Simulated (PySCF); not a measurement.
CH5N3OSi, SMILES N#CO[SiH](N)N. Heavy atoms are numbered as in [N:1]#[C:2][O:3][SiH:4]([NH2:5])[NH2:6]. Hydrogens are named by the atom that carries them.

Coordinates come from a PBE0-D3(BJ)/def2-SVP optimisation. The structure was generated by enumeration, and PubChem lists no compound with its InChIKey, so it may never have been made. One conformer was computed; it need not be the lowest.

Level of theory: PBE/def2-TZVP in PySCF.

ESP charges are fitted to the potential on shells at 1.4 to 2.0 van der Waals radii. Atomic charges (e), one atom of each kind:

| atom | meta-Löwdin | Löwdin | Mulliken | IAO | ESP fit |
|---|---|---|---|---|---|
| N1 | -0.32 | -0.01 | -0.08 | -0.36 | … |
| C2 | 0.26 | -0.44 | -0.02 | 0.29 | … |
| O3 | -0.48 | 0.24 | -0.23 | -0.50 | -0.20 |
| Si4 (SiH) | 1.10 | -0.01 | 0.51 | 1.28 | 0.73 |
| N5 (NH2) | -0.71 | -0.21 | -0.54 | -0.84 | … |
| H on Si4 | -0.13 | -0.03 | -0.03 | -0.16 | -0.09 |
| H on N5 | 0.25 | 0.17 | 0.24 | 0.29 | 0.38 |

Problem. Complete the blanks. (An estimate is asked for; the answer gives what the named calculation found.)

Solution. 
- N1, ESP fit: -0.52
- C2, ESP fit: 0.39
- N5 (NH2), ESP fit: -0.93

Problem. Give the Mayer and Wiberg (Löwdin basis) orders of the bonds. (The exact figures need the calculation; the answer reports its results.)

Solution. 
```json
[
 {"bond": "N1–C2", "Mayer": "3.02", "Wiberg": "3.33"},
 {"bond": "C2–O3", "Mayer": "1.25", "Wiberg": "1.93"},
 {"bond": "O3–Si4", "Mayer": "0.89", "Wiberg": "1.20"},
 {"bond": "Si4–N5", "Mayer": "1.29", "Wiberg": "1.62"},
 {"bond": "Si4–N6", "Mayer": "1.23", "Wiberg": "1.58"}
]
```
